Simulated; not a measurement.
Cost and result for the atomization energy of C2H4GaIO (`[I][GaH][CH]1CO1`) (9 atoms, 9 bonds).

```csv
atom,x (Å),y (Å),z (Å)
I1,2.313,-0.027,1.998
Ga2,-0.141,0.177,1.616
C3,-0.686,-0.204,-0.234
C4,0.228,0.083,-1.351
O5,0.047,-1.236,-0.904
H6,-1.023,0.596,2.833
H7,-1.749,-0.207,-0.478
H8,-0.198,0.307,-2.327
H9,1.208,0.512,-1.152
```

Total charge 0; spin multiplicity 1. Correlated methods include outer-core shells of Ga, I, which these sets cover unevenly. Scalar relativity is left out up to krypton. I takes the def2 core potential. Geometry: relaxed with PBE0-D4/def2-TZVP. It is one conformer, not always the lowest. Program: an electronic-structure code. All runs use 4 threads of an Arm Neoverse V1 on a shared host. Times are those of one run each, without the atoms' runs, and a repeat can differ threefold. Electronic energies, without spin–orbit coupling; frozen cores. CCSD(T)/CBS adds CCSD(T) − MP2 in def2-TZVPP to the MP2 limit, and its time is that of the two runs behind it. T1 = 0.012. With those shells the extrapolation isn't a true limit. HSE06 is the plane-wave form, built on full-range PBE exchange.

CCSD(T)/CBS is a level of theory with its own doubt, some kJ/mol a heavy atom from the limit and from the frozen cores, so smaller differences don't rank the functionals.

```csv
level,functions,wall time,atomization (kcal/mol),difference from CCSD(T)/CBS,per bond
LDA (SPW92)/def2-TZVPP,247,1.5 s,860.2,123.8,13.8
BLYP-D4/def2-TZVPP,247,2.6 s,727.1,-9.3,-1.0
PBE-D4/def2-TZVPP (with forces),247,3 s,756.1,19.7,2.2
PBE0-D4/def2-TZVPP,247,4.4 s,739.2,2.8,0.3
BHLYP-D4/def2-TZVPP,247,4.8 s,701.7,-34.7,-3.9
HSE06-D4/def2-TZVPP,247,5.5 s,739.9,3.5,0.4
B2PLYP/def2-TZVPP,247,8.5 s,722.4,-14.0,-1.5
ωB97X-V/def2-TZVPP,247,11 s,736.7,0.3,0.0
ωB97M-V/def2-TZVPP (with forces),247,16 s,731.9,-4.5,-0.5
CCSD(T)/def2-SVP,120,17 s,693.9,-42.5,-4.7
MP2/def2-QZVPP,462,28 s,749.6,13.2,1.5
CCSD(T)/def2-TZVPP,247,6.7 min,716.9,-19.5,-2.2
CCSD(T)/CBS(def2),–,7.2 min,736.4,0.0,0.0
```

Leaving LDA and LC-ωPBE aside and taking each functional with its dispersion term where it has one, the values spread over 54.4 kcal/mol, from BHLYP-D4 to PBE-D4. LDA lies +109.6 kcal/mol from PBE without D4, its usual overbinding. The D4 term adds +9.0 kcal/mol with B3LYP and +4.7 kcal/mol with PBE0; it sums over pairs of atoms, weighted by their polarisabilities, and B3LYP, whose exchange is more repulsive, gets the larger term. From PBE to PBE0 (25 % exact exchange), in def2-TZVPP and without D4, the atomization energy moves by −16.1 kcal/mol: exact exchange takes away binding that semilocal exchange gives to molecules.

B3LYP here is the variant with VWN-RPA as its local correlation; programs differ in this.

Spin–orbit coupling would lower the free I atoms strongly, and the atomization energy with them, by more than many differences here.
